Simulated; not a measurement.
`[AlH2][C]#C[O][SbH2]` + H–F → `FC#[C][AlH2]` + `[OH][SbH2]`  (substitution at a C–O bond)

Calculated with an electronic-structure code (gas phase, PBE0-D4/def2-TZVP geometries, no zero-point term in ΔE). CCSD(T)/CBS is the MP2 limit (def2-TZVPP, def2-QZVPP) plus CCSD(T) − MP2 in def2-TZVPP, frozen cores. This one scheme is used for every species. Functionals use def2-TZVPP. def2 core potentials past Kr. For Sb outer-core shells are correlated without core-valence functions, which leaves a few kJ/mol of doubt a bond.

CCSD(T)/CBS gives +18.4 kcal/mol.

(1) Another level gave +18.1 kcal/mol. Which?
A. r2SCAN0/def2-TZVPP
B. revPBE-D4/def2-TZVPP
C. LC-ωPBE/def2-TZVPP
D. MP2/def2-TZVPP

Largest T1 diagnostic among the species: 0.015.

Results:

(1) A. r2SCAN0 18.1, LC-ωPBE 15.8, revPBE-D4 19.1, MP2/def2-TZVPP 20.3 kcal/mol.

Leaving LDA and LC-ωPBE aside and taking each functional with its dispersion term where it has one, the values, not all of them listed here, spread over 2.5 kcal/mol, from ωB97X-V to revPBE-D4. LDA lies +1.3 kcal/mol from PBE without D4. In def2-TZVPP, CCSD(T) changes the Hartree–Fock value by +1.7 kcal/mol (the triples alone add +0.6 kcal/mol) and MP2 changes it by +3.7 kcal/mol.

CCSD(T)/CBS has its own doubt, a few kJ/mol and more with outer-core shells, so smaller differences from it don't rank the levels.

Wall times of runs on species here (2 to 9 atoms): CCSD(T)/def2-QZVPP single point, 0.75 s on 2 threads; PBE0-D4/def2-TZVP vibrational analysis (4 runs), 1.2 to 87 s each on 2 to 4 threads. They ran on Arm Neoverse V1 or Intel Xeon 6975P-C (where recorded). Some hosts were shared, so the times are rough. The program was a development build.
